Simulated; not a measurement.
## A van 't Hoff estimate for C2H2 + CH5GaO2 ⇌ C2H2O + CH5GaO

Gas-phase species: C2H2 (acetylene) `C#C`, singlet; CH5GaO2 `C[O][GaH][OH]`, singlet; C2H2O (ethynol) `C#CO`, singlet; CH5GaO `C[O][GaH2]`, singlet. The partners trade H for OH: C–H and Ga–OH bonds give way to C–OH and Ga–H.

The electronic reaction energy at CCSD(T)/def2-TZVPP is +166.1 kJ/mol. Shapes: PBE0-D4/def2-TZVP. Flexible molecules stand in one conformer, not always the lowest. Programs: an electronic-structure code. Enthalpy and entropy come from rigid-rotor, harmonic-oscillator sums on unscaled PBE0-D4/def2-TZVP wavenumbers, ideal gases at 1 bar. Symmetry numbers: C2H2 2, CH5GaO2 1, C2H2O 1, CH5GaO 1. R = 8.3145 J/(mol K).

| T (K) | ΔH (kJ/mol) | ΔS (J/(mol K)) |
| --- | --- | --- |
| 600 | +157.5 | +9.6 |
| 800 | ? | ? |
| 1000 | +155.9 | +7.5 |

Task: Work out ln K at 600 and 1000 K, and from these estimate it at 800 K.

Result: 
1. 600 K: ΔG = +157.5 − 600 × (+9.6)/1000 = +151.7 kJ/mol; ln K = −ΔG/RT = -30.41.
2. 1000 K: ΔG = +155.9 − 1000 × (+7.5)/1000 = +148.4 kJ/mol; ln K = −ΔG/RT = -17.85.
3. Slope against 1000/T: (-17.85 − (-30.41))/(1.0000 − 1.6667) = -18.84, that is −ΔH/R with ΔH near +157 kJ/mol.
4. 800 K: ln K = -30.41 + (-18.84) × (1.2500 − 1.6667) = -22.56.

The full sums give ΔH = +156.5 kJ/mol, ΔS = +8.3 J/(mol K), ΔG = +149.9 kJ/mol and ln K = -22.54 at 800 K, so the line is off by -0.02 in ln K; without rounding the miss is -0.01, from the change of ΔH with temperature. The reactants are favoured over this whole range. An error of 10 kJ/mol in the energy moves ln K by 1.5 at 800 K. Soft modes are treated as harmonic, which can err either way at these temperatures; the lowest are those of CH5GaO2 (79 cm⁻¹), CH5GaO (115 cm⁻¹). Other conformers aren't counted. Other reactions of these species are left aside. Relativity is left out for Ga. Outer-core shells of Ga are correlated, in sets that cover them unevenly.

Wall-clock times with 4 to 9 atoms in the input: CCSD(T)/def2-TZVPP single point (4 runs), 1.1 s to 1.8 min each on 2 to 4 threads, plus one NVIDIA H100 GPU for one of the runs; PBE0-D4/def2-TZVP vibrational analysis (4 runs), 6 s to 2.7 min each on 2 to 4 threads, plus one NVIDIA H100 GPU for one of the runs. They ran on 2 to 4 threads of AMD EPYC 7R13 or Arm Neoverse V2 (where recorded), plus one NVIDIA H100 GPU for 2 of the runs. This isn't a like-for-like benchmark. Some hosts and some GPUs were shared, and the program was a development build.
